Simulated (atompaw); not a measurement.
PBE PAW (atompaw) dataset for neodymium, scalar-relativistic all-electron reference.

- Element: Nd (Z = 60)
- Generator: atompaw 4.2.0.5
- Type: PAW
- Functional: PBE
- Relativity: scalar-relativistic
- Frozen core: [Kr] 4d10 4f3
- Valence charge: 11
- Reference configuration: 5s2 5p6 5d0 6s0 6p0 (charge +3)
- Partial waves: 5s (bound): rc 2.25 bohr; 6s (bound, empty): rc 2.85 bohr; 5p (bound): rc 2.60 bohr; 6p (bound, empty): rc 2.85 bohr; 5d (bound, empty): rc 2.85 bohr; 5d channel at -1.35 Ry: rc 2.85 bohr
- Local potential: bessel scheme, radius 2.25 bohr
- Core correction: smooth core density matched at 1.95 bohr
- Augmentation charge: besselshape compensation charge, radius 2.75 bohr; PAW radius 2.85 bohr; waves and projectors: custom polynom2 7 10 vanderbiltortho

What the tests gave:

* Cutoffs needed: 25 Ry and 60 Ry (the cutoffs (Ry, on a coarse ladder) from which the occupation-weighted sum of valence levels, in a spherical-Bessel basis at the reference potential, stays within 10 and 1 mRy of its value at 400 Ry)
* Ghost test: no extra level below or beside the all-electron valence levels (s, p, d, f tested) (spherical-Bessel basis up to 400 Ry, 20 bohr box)
* Lowest eigenvalue of the overlap operator: 0.39 (s channel)
* Overlap eigenvalues printed by atompaw (projector basis): 0.231, 0.305, 1.69, 47.1, 4.07e+03, 9.28e+05
* Share of each valence orbital outside the PAW sphere: 5s 1 %, 6s 67 %, 5p 3 %, 6p 82 %, 5d 21 %

Generation and tests took about 16 s on one core of a shared server CPU.
